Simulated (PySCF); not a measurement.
Molfile (atoms numbered from 1):
```
C4H9NO2
     RDKit          3D

 16 15  0  0  0  0  0  0  0  0999 V2000
   -0.8066   -0.9004   -1.1608 C   0  0  0  0  0  0  0  0  0  0  0  0
   -0.0061   -0.2471   -0.0398 C   0  0  0  0  0  0  0  0  0  0  0  0
    1.1360    0.5993   -0.5896 C   0  0  0  0  0  0  0  0  0  0  0  0
    0.4777   -1.2611    0.9787 C   0  0  0  0  0  0  0  0  0  0  0  0
   -0.9674    0.7320    0.6520 N   0  0  0  0  0  0  0  0  0  0  0  0
   -1.2054    0.5719    1.8245 O   0  0  0  0  0  0  0  0  0  0  0  0
   -1.4273    1.6120   -0.0383 O   0  0  0  0  0  0  0  0  0  0  0  0
   -0.1526   -1.5785   -1.7278 H   0  0  0  0  0  0  0  0  0  0  0  0
   -1.6438   -1.4891   -0.7566 H   0  0  0  0  0  0  0  0  0  0  0  0
   -1.2066   -0.1393   -1.8436 H   0  0  0  0  0  0  0  0  0  0  0  0
    0.7537    1.3665   -1.2756 H   0  0  0  0  0  0  0  0  0  0  0  0
    1.6874    1.0943    0.2239 H   0  0  0  0  0  0  0  0  0  0  0  0
    1.8380   -0.0479   -1.1350 H   0  0  0  0  0  0  0  0  0  0  0  0
    1.1520   -1.9711    0.4775 H   0  0  0  0  0  0  0  0  0  0  0  0
   -0.3594   -1.8214    1.4153 H   0  0  0  0  0  0  0  0  0  0  0  0
    1.0262   -0.7765    1.7975 H   0  0  0  0  0  0  0  0  0  0  0  0
  1  2  1  0
  2  3  1  0
  2  4  1  0
  2  5  1  0
  5  6  2  0
  5  7  1  0
  1  8  1  0
  1  9  1  0
  1 10  1  0
  3 11  1  0
  3 12  1  0
  3 13  1  0
  4 14  1  0
  4 15  1  0
  4 16  1  0
M  CHG  2   5   1   7  -1
M  END
```

Geometry: PBE0-D3(BJ)/def2-SVP; GIAO shifts from PySCF, gas phase, non-relativistic, averaged over equivalent atoms.

At PBE0/pcSseg-0 (81 basis functions, 7.9 s wall time on 1 thread of an Arm Neoverse V1, shared host):
```
                            atoms  δ (ppm)
                               C2     89.0
                         C1/C3/C4     32.2
                               N5    452.9
                            O6/O7    750.0
H8/H9/H10/H11/H12/H13/H14/H15/H16     1.84
```

Chemical shifts δ = σref − σ; $^{13}$C (σ = 193.52 ppm), $^{1}$H (σ = 32.83 ppm) vs TMS; $^{15}$N (σ = 266.02 ppm) against NH3; H2O for $^{17}$O (σ = 337.86 ppm), all at this level.

Estimate the result of repeating the calculation with PBE0/def2-SVP.

Results:


| atoms | δ at PBE0/def2-SVP | change |
| --- | --- | --- |
| C2 | 79.2 | -9.8 |
| C1/C3/C4 | 27.7 | -4.5 |
| N5 | 406.7 | -46.2 |
| O6/O7 | 612.0 | -138.0 |
| H8/H9/H10/H11/H12/H13/H14/H15/H16 | 1.34 | -0.50 |

Chemical shifts δ = σref − σ; $^{13}$C (193.72 ppm), $^{1}$H (31.34 ppm) vs TMS; NH3 for $^{15}$N (269.84 ppm); $^{17}$O (343.04 ppm) against H2O, all at this level.

The largest change is at O6/O7 (oxygen bonded to N). Cost: 143 basis functions, 15 s wall time on 1 thread of an Arm Neoverse V1, shared host.

Unscaled 17O shifts of doubly bonded oxygen tend to come out too high, by tens of ppm or more. Experimental scales use liquid or dissolved standards, which lie at an offset from isolated NH3 (liquid NH3: subtract about 20 ppm) and H2O (liquid H2O: subtract about 36 ppm). Unscaled 15N shifts of sp2 nitrogen come out 20 to 40 ppm too high even then.
